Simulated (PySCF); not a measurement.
Al(OH)3(NH3) (AlH₆NO₃), SMILES N.[OH][Al]([OH])[OH] (of its parts, which are bonded in the computed structure), neutral, multiplicity 1. Atoms are numbered in the order given.

```xyz
11

Al     0.0000     0.0000     0.2489
O      0.8807     1.4867     0.5073
H      1.6120     1.4851     1.1432
O      0.8472    -1.5060     0.5073
H      0.4802    -2.1386     1.1432
O     -1.7279     0.0193     0.5073
H     -2.0922     0.6535     1.1432
N      0.0000     0.0000    -1.7792
H     -0.9675     0.0189    -2.1286
H      0.4674    -0.8473    -2.1286
H      0.5001     0.8284    -2.1286
```
Charge 0, spin multiplicity 1.

Geometry optimised at PBE-D3(BJ)/def2-SVP. The values are those of a single conformer.

Level of theory: CAM-B3LYP/def2-TZVP run with PySCF.

Atomic charges (e):

```tsv
atom	meta-Löwdin	Löwdin	IAO	Mulliken
Al1	1.16	-0.53	1.29	0.59
O2	-0.82	-0.18	-0.87	-0.61
H3	0.34	0.18	0.35	0.31
O4	-0.82	-0.18	-0.87	-0.61
H5	0.34	0.18	0.35	0.31
O6	-0.82	-0.18	-0.87	-0.61
H7	0.34	0.18	0.35	0.31
N8	-0.50	-0.05	-0.64	-0.54
H9	0.27	0.19	0.30	0.29
H10	0.27	0.19	0.30	0.29
H11	0.27	0.19	0.30	0.29
```
